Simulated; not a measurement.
The lanthanum ion La4+, 53 electrons, occupied as [Kr] 4d10 5s2 5p4 6s1 (not the ground configuration). Calculated with a radial shooting solver on a logarithmic mesh with Libxc functionals: scalar-relativistic Kohn-Sham, PBE, spin-unpolarised, spherical densities, point nucleus.

Normalised radial functions P(r) = r R(r), r in bohr:

r	4d	5s
0.002872	0.0001	0.0808
0.003831	0.0002	0.0987
0.005151	0.0005	0.1183
0.006925	0.0010	0.1371
0.00931	0.0023	0.1509
0.01252	0.0052	0.1533
0.01683	0.0113	0.1355
0.02263	0.0243	0.0880
0.03042	0.0504	0.0053
0.0409	0.1000	-0.1047
0.05455	0.1840	-0.2070
0.07334	0.3183	-0.2477
0.09861	0.4945	-0.1572
0.1326	0.6620	0.0716
0.1782	0.7081	0.3126
0.2396	0.4903	0.3316
0.3222	-0.0465	0.0027
0.4332	-0.7342	-0.4362
0.5824	-1.2121	-0.4906
0.7768	-1.2119	0.0202
1.044	-0.8246	0.7103
1.404	-0.3814	0.9825
1.888	-0.1126	0.7179
2.538	-0.0187	0.3011
3.412	-0.0015	0.0685
4.588	0.0000	0.0072
6.168	0.0000	0.0003
8.293	0.0000	0.0000

4d: eigenvalue -147.20 eV, 1 radial node at r = 0.315 bohr, <r> = 0.764 bohr, 90 % of the charge inside 1.15 bohr. 5s: eigenvalue -78.894 eV, 4 radial nodes at r = 0.0309, 0.122, 0.323, 0.770 bohr, <r> = 1.50 bohr, 90 % of the charge inside 2.13 bohr.

Timing: the calculation behind this took 0.14 s of wall time on one thread (processor not recorded).
